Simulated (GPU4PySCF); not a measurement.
Zr(Cp)2(Me)2 (C12H16Zr), SMILES [CH3][Zr+2][CH3].c1cc[cH-]c1.c1cc[cH-]c1 (of its parts, which are bonded in the computed structure), neutral, multiplicity 1.

Coordinates come from a ωB97M-D3(BJ)/def2-TZVP optimisation. The spin state was assumed, not searched. The isomer is the one that the SMILES or the coordinates give; other isomers of the formula were not compared. The def2 effective core potentials stand for the cores of Zr; spin–orbit coupling is left out.

Two levels are set side by side: TDDFT-PBE/def2-SVPD (GPU4PySCF) and TDDFT-M06-2X/def2-SVPD (GPU4PySCF). Vertical, same geometry. The lowest singlet is HOMO−1→LUMO 98 % with PBE and HOMO−2→LUMO 56 %, HOMO−3→LUMO 38 % with the other functional; states are paired by order. Differences are taken from unrounded values.

```csv
quantity,TDDFT-M06-2X,TDDFT-PBE,TDDFT-PBE minus TDDFT-M06-2X
lowest singlet excitation (eV),4.11,3.73,-0.38
lowest triplet excitation (TDA) (eV),3.92,3.41,-0.51
```

Functionals without exact exchange tend to place singlet excitations lower, as here. Differences between two approximate levels are no errors against the true value.
